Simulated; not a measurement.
Mulliken charges of CH$_{4}$OSSi (`O[SiH2]C=S`) from r2SCAN/def2-TZVPP (PBE0-D4/def2-TZVP geometry).

```tsv
atom	x (Å)	y (Å)	z (Å)	charge (e)
O1	-1.432	0.933	0.064	-0.425
Si2	0.193	0.771	0.110	0.561
C3	0.590	-1.057	-0.131	-0.094
S4	-0.603	-2.124	-0.331	-0.163
H5	-1.880	0.086	-0.073	0.200
H6	0.750	1.204	1.418	-0.086
H7	0.851	1.543	-0.975	-0.086
H8	1.624	-1.413	-0.138	0.092
```

Question: By hand: the dipole of these point charges (1 e Å = 4.8032 D).

Answer: Σ q r = (0.395, 0.133, 0.035) e Å, of length 0.418 e Å = 2.01 D.

Question: How does the dipole of the full density compare? (Estimate.)

Answer: The calculation gave: (0.286, -0.070, 0.002) e Å, 1.41 D; the point charges give 1.43 times that, at 33° from its direction.

Point charges leave out the atoms' own dipoles, such as those of lone pairs, and Mulliken's split depends on the basis, so the two needn't agree.

Wall-clock times of runs on this molecule (8 atoms): PBE0-D4/def2-TZVPP single point, 3.6 s; PBE0-D4/def2-TZVP relaxation, 33 s; PBE0-D4/def2-TZVP vibrational analysis, 2.2 min. They ran on 2 threads of Arm Neoverse V1. The hosts were shared, and the program was a development build.
